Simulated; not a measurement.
The structure below was handed to an optimiser as a first guess. HfH2Cl2, start shape: square planar, trans Cl/H, Cl/H.

```xyz
5

Hf     0.1369     0.1369     0.0000
H      2.1225     0.1369     0.0000
H      0.1369     2.1225     0.0000
Cl    -2.5331     0.1369     0.0000
Cl     0.1369    -2.5331     0.0000
```
Charge 0, spin multiplicity 1.

Question: What does the optimisation end at, by B3LYP (VWN5)/def2-TZVP with def2 ECPs, restricted as run?

Answer: After 8 energy evaluations the energy has fallen by 1.11 eV and the intended bonds are there, in a shape that is four-coordinate with largest angles of 159° and 159°, trans Cl/H, Cl/H. The end point (C2v): saddle of order 2, 768i, 243i cm⁻¹. The lowest imaginary mode moves mainly H2, H3. The symmetry of the start probably held the run here.
Pushed off the saddle, the structure relaxes by a further 2.26 eV and now the bonds are those of the previous point, in a shape that is tetrahedral (now against before: Cl–Hf 2.34 against 2.39 Å; sorted bond angles differing by up to 51°). The end point (C2v): minimum.

Final distances Hf1–H2 1.839 Å, Hf1–H3 1.839 Å, Hf1–Cl4 2.339 Å, Hf1–Cl5 2.339 Å; angles at Hf1 107, 108, 108, 108, 108, 117°.

Spin–orbit coupling is left out, which matters for heavy atoms. Bonds are judged by distance (1.2 times the sum of covalent radii, 1.32 for bridging hydrogen, 1.5 where pieces are held stiffly; atoms across a flat four-ring of two O, N, S or halogen bridges, and doubly bridged s-block atoms, are not joined).
